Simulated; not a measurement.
**Nudged elastic band run: C$_{2}$H$_{7}$FSeSi$_{2}$**

input.yaml

```yaml
crystal:
  periodic: [false, false, false]
  atoms:
    - { symbol: F, position_ang: [1.954813, 1.125394, -1.175196] }
    - { symbol: C, position_ang: [1.460379, 0.246352, -0.281701] }
    - { symbol: Se, position_ang: [2.157215, 0.573456, 1.557285] }
    - { symbol: Si, position_ang: [-0.107328, 0.337178, 1.780442] }
    - { symbol: C, position_ang: [-0.063863, 0.387019, -0.120561] }
    - { symbol: Si, position_ang: [-1.149556, -0.740726, -1.189731] }
    - { symbol: H, position_ang: [1.779742, -0.746096, -0.589782] }
    - { symbol: H, position_ang: [-0.543286, -0.942351, 2.377566] }
    - { symbol: H, position_ang: [-0.836747, 1.437166, 2.442408] }
    - { symbol: H, position_ang: [-0.300525, 1.42247, -0.386674] }
    - { symbol: H, position_ang: [-0.903253, -0.503908, -2.631224] }
    - { symbol: H, position_ang: [-2.574812, -0.468915, -0.884455] }
    - { symbol: H, position_ang: [-0.85238, -2.161637, -0.883577] }
basis:
  gaussian: { orbitals: def2-SVP }
hamiltonian:
  xc: hf
neb:
  order_check: false
  images: 7
  f_tol: 0.05
  max_iterations: 41
  final_atoms:
    - { symbol: F, position_ang: [1.80027682, 0.65267297, -1.85018739] }
    - { symbol: C, position_ang: [1.22674679, -0.24082767, -1.10599171] }
    - { symbol: Se, position_ang: [1.95374793, 1.122232, 2.36926691] }
    - { symbol: Si, position_ang: [0.15606466, 0.06146227, 1.4208279] }
    - { symbol: C, position_ang: [0.04619509, 0.33500276, -0.46976904] }
    - { symbol: Si, position_ang: [-1.49937125, -0.57383257, -1.17442974] }
    - { symbol: H, position_ang: [2.95154681, 0.23379137, 1.78948122] }
    - { symbol: H, position_ang: [0.18406668, -1.38262034, 1.71492423] }
    - { symbol: H, position_ang: [-1.02474143, 0.70049541, 2.03645882] }
    - { symbol: H, position_ang: [-0.07319533, 1.40686188, -0.67702134] }
    - { symbol: H, position_ang: [-1.5018324, -0.47731386, -2.65008714] }
    - { symbol: H, position_ang: [-2.68983841, 0.11865275, -0.63131314] }
    - { symbol: H, position_ang: [-1.50926695, -1.99117496, -0.7573596] }
  initial_path:
    images:
      - { positions_ang: [[1.954813, 1.125394, -1.175196], [1.460379, 0.246352, -0.281701], [2.157215, 0.573456, 1.557285], [-0.107328, 0.337178, 1.780442], [-0.063863, 0.387019, -0.120561], [-1.149556, -0.740726, -1.189731], [1.779742, -0.746096, -0.589782], [-0.543286, -0.942351, 2.377566], [-0.836747, 1.437166, 2.442408], [-0.300525, 1.42247, -0.386674], [-0.903253, -0.503908, -2.631224], [-2.574812, -0.468915, -0.884455], [-0.85238, -2.161637, -0.883577]] }
      - { positions_ang: [[1.95412979, 1.20525166, -1.12141371], [1.42763539, 0.26750549, -0.32811561], [2.11216077, 0.42858833, 1.50177223], [-0.11406323, 0.32656402, 1.73433371], [-0.09208889, 0.42065242, -0.15335415], [-1.1699276, -0.74283986, -1.16582137], [2.01830342, -0.74921079, -0.47396805], [-0.61904234, -0.94038061, 2.28780902], [-0.75789665, 1.4624617, 2.42441603], [-0.35243229, 1.45545047, -0.40880227], [-0.95504121, -0.52997701, -2.60533145], [-2.58543061, -0.49707993, -0.83497006], [-0.84590755, -2.1415839, -0.84175433]] }
      - { positions_ang: [[1.95344658, 1.28510932, -1.06763142], [1.39489179, 0.28865898, -0.37453023], [2.06710654, 0.28372067, 1.44625945], [-0.12079846, 0.31595004, 1.68822543], [-0.12031479, 0.45428585, -0.1861473], [-1.1902992, -0.74495372, -1.14191174], [2.25686483, -0.75232557, -0.3581541], [-0.69479867, -0.93841022, 2.19805204], [-0.67904631, 1.48775739, 2.40642407], [-0.40433958, 1.48843093, -0.43093055], [-1.00682942, -0.55604601, -2.57943889], [-2.59604921, -0.52524486, -0.78548512], [-0.83943511, -2.1215308, -0.79993165]] }
      - { positions_ang: [[1.95276337, 1.36496698, -1.01384912], [1.36214818, 0.30981247, -0.42094484], [2.0220523, 0.138853, 1.39074668], [-0.12753369, 0.30533606, 1.64211714], [-0.14854068, 0.48791927, -0.21894045], [-1.2106708, -0.74706758, -1.11800211], [2.49542625, -0.75544036, -0.24234015], [-0.77055501, -0.93643983, 2.10829506], [-0.60019596, 1.51305309, 2.3884321], [-0.45624687, 1.5214114, -0.45305882], [-1.05861762, -0.58211502, -2.55354634], [-2.60666782, -0.55340979, -0.73600017], [-0.83296266, -2.1014777, -0.75810898]] }
      - { positions_ang: [[1.95208016, 1.44482464, -0.96006683], [1.32940458, 0.33096596, -0.46735945], [1.97699807, -0.00601466, 1.33523391], [-0.13426892, 0.29472208, 1.59600885], [-0.17676657, 0.5215527, -0.2517336], [-1.23104239, -0.74918143, -1.09409248], [2.73398767, -0.75855514, -0.1265262], [-0.84631135, -0.93446944, 2.01853808], [-0.52134562, 1.53834878, 2.37044013], [-0.50815415, 1.55439186, -0.4751871], [-1.11040583, -0.60818403, -2.52765378], [-2.61728642, -0.58157473, -0.68651523], [-0.82649022, -2.0814246, -0.7162863]] }
      - { positions_ang: [[1.91412933, 1.24678672, -1.18259697], [1.30374013, 0.18801755, -0.62701752], [1.97118554, 0.276047, 1.59374216], [-0.06168553, 0.23640713, 1.55221362], [-0.12102615, 0.47491521, -0.30624246], [-1.29812461, -0.70534422, -1.11417679], [2.78837745, -0.51046851, 0.35247565], [-0.58871684, -1.04650716, 1.94263462], [-0.64719457, 1.32888544, 2.28694481], [-0.39941445, 1.51750937, -0.52564566], [-1.20826247, -0.57546649, -2.55826212], [-2.63542442, -0.40651786, -0.67271471], [-0.9971844, -2.05886219, -0.72655463]] }
      - { positions_ang: [[1.87617849, 1.0487488, -1.40512711], [1.27807568, 0.04506915, -0.78667558], [1.965373, 0.55810867, 1.85225041], [0.01089787, 0.17809217, 1.50841838], [-0.06528574, 0.42827773, -0.36075132], [-1.36520682, -0.661507, -1.13426111], [2.84276724, -0.26238189, 0.83147751], [-0.33112233, -1.15854489, 1.86673116], [-0.77304352, 1.11942209, 2.20344948], [-0.29067474, 1.48062687, -0.57610422], [-1.30611912, -0.54274894, -2.58887046], [-2.65356242, -0.23146099, -0.65891419], [-1.16787858, -2.03629978, -0.73682295]] }
      - { positions_ang: [[1.83822765, 0.85071089, -1.62765725], [1.25241124, -0.09787926, -0.94633364], [1.95956046, 0.84017033, 2.11075866], [0.08348126, 0.11977722, 1.46462314], [-0.00954532, 0.38164025, -0.41526018], [-1.43228904, -0.61766979, -1.15434542], [2.89715703, -0.01429526, 1.31047937], [-0.07352783, -1.27058262, 1.7908277], [-0.89889247, 0.90995875, 2.11995415], [-0.18193504, 1.44374438, -0.62656278], [-1.40397576, -0.5100314, -2.6194788], [-2.67170042, -0.05640412, -0.64511366], [-1.33857277, -2.01373737, -0.74709127]] }
      - { positions_ang: [[1.80027682, 0.65267297, -1.85018739], [1.22674679, -0.24082767, -1.10599171], [1.95374793, 1.122232, 2.36926691], [0.15606466, 0.06146227, 1.4208279], [0.04619509, 0.33500276, -0.46976904], [-1.49937125, -0.57383257, -1.17442974], [2.95154681, 0.23379137, 1.78948122], [0.18406668, -1.38262034, 1.71492423], [-1.02474143, 0.70049541, 2.03645882], [-0.07319533, 1.40686188, -0.67702134], [-1.5018324, -0.47731386, -2.65008714], [-2.68983841, 0.11865275, -0.63131314], [-1.50926695, -1.99117496, -0.7573596]] }
```

Command:

```bash
$ dft run input.yaml --threads 2 --pin off --max-ram 3072MiB --backend cpu --events-out ev --progress --plain --runs-dir out
```

Output, in part (warnings, iteration lines):

```
NEB end point (image 0): max|allowed force component| = 6.391e-3 eV/Å (the criterion of neb.relax_end_points is 1.000e-2)
NEB end point (image 8): max|allowed force component| = 1.765e-2 eV/Å (the criterion of neb.relax_end_points is 1.000e-2)
NEB iter   1: max|band force component| = 9.838e0 eV/Å  barrier→ = 6.7203 eV  barrier← = 4.8334 eV  Δτ_max = 0.2000 Å  (355 SCF iters)
NEB iter   2: max|band force component| = 3.447e0 eV/Å  barrier→ = 5.4087 eV  barrier← = 3.5218 eV  Δτ_max = 0.2000 Å  (274 SCF iters)
NEB iter   3: max|band force component| = 4.091e0 eV/Å  barrier→ = 4.3281 eV  barrier← = 2.4412 eV  Δτ_max = 0.1037 Å  (266 SCF iters)
NEB iter   4: max|band force component| = 3.225e0 eV/Å  barrier→ = 3.6978 eV  barrier← = 1.8109 eV  Δτ_max = 0.2000 Å  (267 SCF iters)
NEB iter   5: max|band force component| = 3.058e0 eV/Å  barrier→ = 3.3406 eV  barrier← = 1.4537 eV  Δτ_max = 0.1995 Å  (270 SCF iters)
NEB iter   6: max|band force component| = 1.897e0 eV/Å  barrier→ = 2.7230 eV  barrier← = 0.8361 eV  Δτ_max = 0.2000 Å  (277 SCF iters)
NEB iter   7: max|band force component| = 1.717e0 eV/Å  barrier→ = 2.5116 eV  barrier← = 0.6247 eV  Δτ_max = 0.1003 Å  (270 SCF iters)
NEB iter   8: max|band force component| = 2.371e0 eV/Å  barrier→ = 2.5267 eV  barrier← = 0.6398 eV  Δτ_max = 0.0508 Å  (271 SCF iters)
NEB iter   9: max|band force component| = 7.915e-1 eV/Å  barrier→ = 2.4567 eV  barrier← = 0.5698 eV  Δτ_max = 0.0995 Å  (267 SCF iters)
NEB iter  10: max|band force component| = 6.828e-1 eV/Å  barrier→ = 2.5122 eV  barrier← = 0.6253 eV  Δτ_max = 0.0995 Å  (263 SCF iters)
NEB iter  11: max|band force component| = 1.750e0 eV/Å  barrier→ = 2.4857 eV  barrier← = 0.5988 eV  CI = image 3  Δτ_max = 0.1014 Å  (276 SCF iters)
NEB iter  12: max|band force component| = 8.077e-1 eV/Å  barrier→ = 2.6805 eV  barrier← = 0.7936 eV  CI = image 3  Δτ_max = 0.1981 Å  (264 SCF iters)
NEB iter  13: max|band force component| = 7.722e-1 eV/Å  barrier→ = 2.7113 eV  barrier← = 0.8244 eV  CI = image 3  Δτ_max = 0.0701 Å  (265 SCF iters)
NEB iter  14: max|band force component| = 5.950e-1 eV/Å  barrier→ = 2.6960 eV  barrier← = 0.8091 eV  CI = image 3  Δτ_max = 0.0519 Å  (262 SCF iters)
NEB iter  15: max|band force component| = 3.366e-1 eV/Å  barrier→ = 2.6877 eV  barrier← = 0.8008 eV  CI = image 3  Δτ_max = 0.1164 Å  (257 SCF iters)
NEB iter  16: max|band force component| = 3.605e-1 eV/Å  barrier→ = 2.6749 eV  barrier← = 0.7880 eV  CI = image 3  Δτ_max = 0.0582 Å  (260 SCF iters)
NEB iter  17: max|band force component| = 3.150e-1 eV/Å  barrier→ = 2.6681 eV  barrier← = 0.7812 eV  CI = image 3  Δτ_max = 0.0582 Å  (256 SCF iters)
NEB iter  18: max|band force component| = 3.091e-1 eV/Å  barrier→ = 2.6624 eV  barrier← = 0.7755 eV  CI = image 3  Δτ_max = 0.0582 Å  (257 SCF iters)
NEB iter  19: max|band force component| = 2.761e-1 eV/Å  barrier→ = 2.6570 eV  barrier← = 0.7701 eV  CI = image 3  Δτ_max = 0.0583 Å  (262 SCF iters)
NEB iter  20: max|band force component| = 4.803e-1 eV/Å  barrier→ = 2.6521 eV  barrier← = 0.7652 eV  CI = image 3  Δτ_max = 0.0291 Å  (262 SCF iters)
NEB iter  21: max|band force component| = 3.255e-1 eV/Å  barrier→ = 2.6497 eV  barrier← = 0.7628 eV  CI = image 3  Δτ_max = 0.0291 Å  (264 SCF iters)
NEB iter  22: max|band force component| = 2.213e-1 eV/Å  barrier→ = 2.6474 eV  barrier← = 0.7604 eV  CI = image 3  Δτ_max = 0.0291 Å  (269 SCF iters)
NEB iter  23: max|band force component| = 2.774e-1 eV/Å  barrier→ = 2.6451 eV  barrier← = 0.7582 eV  CI = image 3  Δτ_max = 0.0145 Å  (254 SCF iters)
NEB iter  24: max|band force component| = 1.501e-1 eV/Å  barrier→ = 2.6440 eV  barrier← = 0.7571 eV  CI = image 3  Δτ_max = 0.0145 Å  (241 SCF iters)
NEB iter  25: max|band force component| = 1.604e-1 eV/Å  barrier→ = 2.6430 eV  barrier← = 0.7561 eV  CI = image 3  Δτ_max = 0.0145 Å  (230 SCF iters)
NEB iter  26: max|band force component| = 1.552e-1 eV/Å  barrier→ = 2.6420 eV  barrier← = 0.7551 eV  CI = image 3  Δτ_max = 0.0291 Å  (222 SCF iters)
NEB iter  27: max|band force component| = 2.240e-1 eV/Å  barrier→ = 2.6401 eV  barrier← = 0.7532 eV  CI = image 3  Δτ_max = 0.0145 Å  (250 SCF iters)
NEB iter  28: max|band force component| = 1.822e-1 eV/Å  barrier→ = 2.6392 eV  barrier← = 0.7523 eV  CI = image 3  Δτ_max = 0.0146 Å  (245 SCF iters)
NEB iter  29: max|band force component| = 2.049e-1 eV/Å  barrier→ = 2.6383 eV  barrier← = 0.7514 eV  CI = image 3  Δτ_max = 0.0292 Å  (237 SCF iters)
NEB iter  30: max|band force component| = 1.991e-1 eV/Å  barrier→ = 2.6366 eV  barrier← = 0.7497 eV  CI = image 3  Δτ_max = 0.0291 Å  (253 SCF iters)
NEB iter  31: max|band force component| = 2.839e-1 eV/Å  barrier→ = 2.6350 eV  barrier← = 0.7481 eV  CI = image 3  Δτ_max = 0.0145 Å  (253 SCF iters)
NEB iter  32: max|band force component| = 2.225e-1 eV/Å  barrier→ = 2.6343 eV  barrier← = 0.7474 eV  CI = image 3  Δτ_max = 0.0291 Å  (214 SCF iters)
NEB iter  33: max|band force component| = 2.464e-1 eV/Å  barrier→ = 2.6330 eV  barrier← = 0.7461 eV  CI = image 3  Δτ_max = 0.0583 Å  (246 SCF iters)
NEB iter  34: max|band force component| = 2.413e-1 eV/Å  barrier→ = 2.6313 eV  barrier← = 0.7444 eV  CI = image 3  Δτ_max = 0.0582 Å  (255 SCF iters)
NEB iter  35: max|band force component| = 2.054e-1 eV/Å  barrier→ = 2.6304 eV  barrier← = 0.7435 eV  CI = image 3  Δτ_max = 0.0585 Å  (259 SCF iters)
NEB iter  36: max|band force component| = 2.291e-1 eV/Å  barrier→ = 2.6300 eV  barrier← = 0.7431 eV  CI = image 3  Δτ_max = 0.0291 Å  (260 SCF iters)
NEB iter  37: max|band force component| = 2.407e-1 eV/Å  barrier→ = 2.6298 eV  barrier← = 0.7429 eV  CI = image 3  Δτ_max = 0.0292 Å  (248 SCF iters)
NEB iter  38: max|band force component| = 1.989e-1 eV/Å  barrier→ = 2.6297 eV  barrier← = 0.7428 eV  CI = image 3  Δτ_max = 0.0290 Å  (246 SCF iters)
NEB iter  39: max|band force component| = 1.352e-1 eV/Å  barrier→ = 2.6297 eV  barrier← = 0.7428 eV  CI = image 3  Δτ_max = 0.0291 Å  (246 SCF iters)
NEB iter  40: max|band force component| = 7.553e-2 eV/Å  barrier→ = 2.6297 eV  barrier← = 0.7428 eV  CI = image 3  Δτ_max = 0.0291 Å  (245 SCF iters)
NEB iter  41: max|band force component| = 8.185e-2 eV/Å  barrier→ = 2.6297 eV  barrier← = 0.7428 eV  CI = image 3  Δτ_max = 0.0145 Å  (237 SCF iters)
Error: NEB band did not converge after 41 iterations: max|band force component| = 8.19e-2 eV/Å (threshold 5.0e-2); raise `neb.max_iterations` in a new run, which can start from the last band evaluated (`neb.initial_path`, with `crystal.atoms` and `neb.final_atoms` set to its first and last images), …
```

It did not converge within its limit. The band didn't meet its force threshold, so its energies are provisional: the largest band force was still 0.08 eV/Å, and over the last iterations the top stayed at 2.63 eV. Neighbouring images lie up to 1.7 Å apart, so the band is torn or far too coarse. The orbitals stay closed-shell, which can raise the energy where a bond breaks towards radicals; this wasn't checked here.

Final band (atoms are numbered from 1 in the order of the input):

```json
{"image": "0", "path coordinate (Å)": "0.00", "energy (eV)": "0.00", "C2–Se3 (Å)": "1.99", "C2–H7 (Å)": "1.09", "Se3–H7 (Å)": "2.55"}
{"image": "1", "path coordinate (Å)": "1.73", "energy (eV)": "0.04", "C2–Se3 (Å)": "2.01", "C2–H7 (Å)": "1.09", "Se3–H7 (Å)": "2.57"}
{"image": "2", "path coordinate (Å)": "3.46", "energy (eV)": "0.88", "C2–Se3 (Å)": "3.66", "C2–H7 (Å)": "1.08", "Se3–H7 (Å)": "3.26"}
{"image": "3", "path coordinate (Å)": "5.18", "energy (eV)": "2.63", "C2–Se3 (Å)": "3.00", "C2–H7 (Å)": "1.50", "Se3–H7 (Å)": "1.69"}
{"image": "4", "path coordinate (Å)": "6.33", "energy (eV)": "2.00", "C2–Se3 (Å)": "3.56", "C2–H7 (Å)": "2.66", "Se3–H7 (Å)": "1.45"}
{"image": "5", "path coordinate (Å)": "7.48", "energy (eV)": "2.00", "C2–Se3 (Å)": "3.52", "C2–H7 (Å)": "3.14", "Se3–H7 (Å)": "1.45"}
{"image": "6", "path coordinate (Å)": "8.63", "energy (eV)": "1.96", "C2–Se3 (Å)": "3.53", "C2–H7 (Å)": "3.19", "Se3–H7 (Å)": "1.46"}
{"image": "7", "path coordinate (Å)": "9.78", "energy (eV)": "1.91", "C2–Se3 (Å)": "3.62", "C2–H7 (Å)": "3.27", "Se3–H7 (Å)": "1.46"}
{"image": "8", "path coordinate (Å)": "10.92", "energy (eV)": "1.89", "C2–Se3 (Å)": "3.80", "C2–H7 (Å)": "3.40", "Se3–H7 (Å)": "1.46"}
```

Time of the run: 29 min on 2 threads of Arm Neoverse N1, on a shared host, peak memory 0.47 GiB.
